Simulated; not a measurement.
C2H6GeSe can be A, `[CH3][GeH2][CH]=[Se]`, or B, `C=C[Se][GeH3]`.

Computed with an electronic-structure code on PBE0-D4/def2-TZVP structures; ΔE is electronic, products minus reactants. CCSD(T)/CBS adds triple-zeta CCSD(T) − MP2 to the extrapolated MP2 energy (def2 sets, frozen cores). DFT in def2-TZVPP. B3LYP here is the variant with VWN-RPA as its local correlation; programs differ in this. For Ge, Se outer-core shells are correlated without core-valence functions, which leaves a few kJ/mol of doubt a bond. Scalar relativity is left out up to krypton. Each species was taken in one conformer, which may not be the lowest.

A:

Z-matrix (Å, degrees):
```
C
Ge 1 1.941
H 1 1.090 2 110.0
H 1 1.091 2 110.0 3 120.3
H 1 1.090 2 110.0 3 -119.4
C 2 1.959 1 110.5 3 59.7
H 2 1.543 1 112.0 3 -59.7
H 2 1.543 1 112.0 3 179.1
Se 6 1.752 2 124.7 1 -0.1
H 6 1.091 2 117.6 1 179.9
```

B:

Z-matrix (Å, degrees):
```
Ge
Se 1 2.353
H 1 1.537 2 110.9
H 1 1.538 2 108.4 3 120.4
H 1 1.534 2 106.4 3 -120.3
C 2 1.905 1 96.4 3 -72.0
C 6 1.324 2 122.9 1 141.0
H 6 1.086 2 115.5 1 -43.1
H 7 1.085 6 120.4 2 175.0
H 7 1.084 6 122.2 2 -4.5
```

Q: Which is lower in electronic energy at CCSD(T)/CBS, and by how much? (An estimate is asked.)

A: the program gave: B, by 9.4 kcal/mol.

Q: Give E(B) − E(A) in kcal/mol with PBE0-D4, HF/def2-TZVPP, B3LYP, CCSD/def2-TZVPP, CCSD(T)/def2-TZVPP, B2PLYP, PBE-D4. (Best estimate.)

A: Computed: PBE0-D4 -13.2, HF/def2-TZVPP -16.0, B3LYP -12.9, CCSD/def2-TZVPP -10.2, CCSD(T)/def2-TZVPP -9.1, B2PLYP -10.9, PBE-D4 -12.4. None reverses the order clearly.

Largest T1 diagnostic: 0.013.

In def2-TZVPP, CCSD(T) changes the Hartree–Fock value by +6.9 kcal/mol (the triples alone add +1.1 kcal/mol) and MP2 changes it by +7.3 kcal/mol. From PBE to PBE0 (25 % exact exchange), in def2-TZVPP and without D4, E(B) − E(A) moves by −0.9 kcal/mol.

Wall-clock times of runs on species here (10 atoms): PBE-D4/def2-TZVPP single point (2 runs), 2.9 to 3.4 s each; PBE0-D4/def2-TZVPP single point (2 runs), 4.1 to 4.2 s each; PBE0-D4/def2-TZVP relaxation (2 runs), 49 to 56 s each; PBE0-D4/def2-TZVP vibrational analysis, 3.2 min; CCSD(T)/def2-TZVPP single point (2 runs), 4.5 to 4.6 min each. They ran on 4 threads of Arm Neoverse V1 (where recorded). Some hosts were shared with other jobs. The program was a development build.
